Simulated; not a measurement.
Results of a calculation; reference values are marked as such.
Fm+, configuration [Rn] 5f12 7s1.

Code: a radial shooting solver on a logarithmic mesh with Libxc functionals. Model: scalar-relativistic Kohn-Sham, PBE, spin-polarised, spherical densities, point nucleus; open shells are filled with parallel spins first (spin-orbit coupling, left out, can overturn this in heavy ions); hard spherical wall at 5 bohr.

Energy parts (eV):
| part | energy |
|---|---|
| total | -945142.40 |
| kinetic | 1161664.14 |
| electron-nucleus | -2438710.21 |
| Hartree | 346894.12 |
| exchange-correlation | -14990.45 |

Orbitals (lengths in bohr, moments of r in powers of bohr; <r^-3> diverges for s and p1/2; r(90%) holds 90 % of the orbital's charge):
| orbital | occ. | eigenvalue (eV) | <r> | <r^-3> | r(90%) |
|---|---|---|---|---|---|
| 1s up | 1 | -142999.2 | 0.01196 | - | 0.0224 |
| 1s down | 1 | -142999.2 | 0.01196 | - | 0.0224 |
| 2s up | 1 | -27634.03 | 0.05020 | - | 0.0788 |
| 2s down | 1 | -27634.01 | 0.05020 | - | 0.0788 |
| 2p up | 3 | -22148.90 | 0.04811 | 68440 | 0.0789 |
| 2p down | 3 | -22148.88 | 0.04811 | 68440 | 0.0789 |
| 3s up | 1 | -7159.992 | 0.1299 | - | 0.191 |
| 3s down | 1 | -7159.710 | 0.1299 | - | 0.191 |
| 3p up | 3 | -5668.269 | 0.1364 | 17170 | 0.204 |
| 3p down | 3 | -5667.968 | 0.1364 | 17170 | 0.204 |
| 3d up | 5 | -4551.311 | 0.1247 | 1750 | 0.193 |
| 3d down | 5 | -4551.071 | 0.1247 | 1750 | 0.193 |
| 4s up | 1 | -1912.390 | 0.2790 | - | 0.399 |
| 4s down | 1 | -1912.205 | 0.2790 | - | 0.399 |
| 4p up | 3 | -1427.649 | 0.3047 | 4716 | 0.439 |
| 4p down | 3 | -1427.495 | 0.3047 | 4716 | 0.439 |
| 4d up | 5 | -1002.085 | 0.3149 | 445.4 | 0.464 |
| 4d down | 5 | -1001.912 | 0.3149 | 445.3 | 0.464 |
| 4f up | 7 | -571.7336 | 0.3047 | 102.7 | 0.467 |
| 4f down | 7 | -571.4604 | 0.3047 | 102.7 | 0.467 |
| 5s up | 1 | -442.9325 | 0.5662 | - | 0.797 |
| 5s down | 1 | -442.1045 | 0.5659 | - | 0.797 |
| 5p up | 3 | -287.9038 | 0.6436 | 1215 | 0.914 |
| 5p down | 3 | -286.8479 | 0.6431 | 1218 | 0.913 |
| 5d up | 5 | -142.3930 | 0.7436 | 96.30 | 1.08 |
| 5d down | 5 | -141.1684 | 0.7432 | 96.56 | 1.08 |
| 5f up | 7 | -10.9305 | 1.113 | 11.33 | 1.81 |
| 5f down | 5 | -9.7046 | 1.117 | 11.29 | 1.82 |
| 6s up | 1 | -66.0260 | 1.251 | - | 1.78 |
| 6s down | 1 | -64.9142 | 1.253 | - | 1.79 |
| 6p up | 3 | -30.8433 | 1.608 | 175.2 | 2.35 |
| 6p down | 3 | -29.9069 | 1.608 | 174.2 | 2.34 |
| 6d up | 0 | -4.4420 | 2.435 | 5.824 | 3.53 |
| 6d down | 0 | -3.4675 | 2.431 | 5.882 | 3.53 |
| 6f up | 0 | 11.9029 | 3.129 | 1.387 | 4.11 |
| 6f down | 0 | 12.9183 | 3.132 | 1.403 | 4.11 |
| 7s up | 1 | -7.0119 | 2.840 | - | 3.83 |
| 7s down | 0 | -5.9418 | 2.846 | - | 3.84 |
| 7p up | 0 | 1.7072 | 3.073 | 52.98 | 4.08 |
| 7p down | 0 | 2.7090 | 3.081 | 52.00 | 4.08 |

The highest occupied level is 7s up at -7.012 eV. Spin moment in Bohr magnetons: 3.

Run time: the calculation behind this needed 0.37 s of wall time on one thread (processor not recorded).
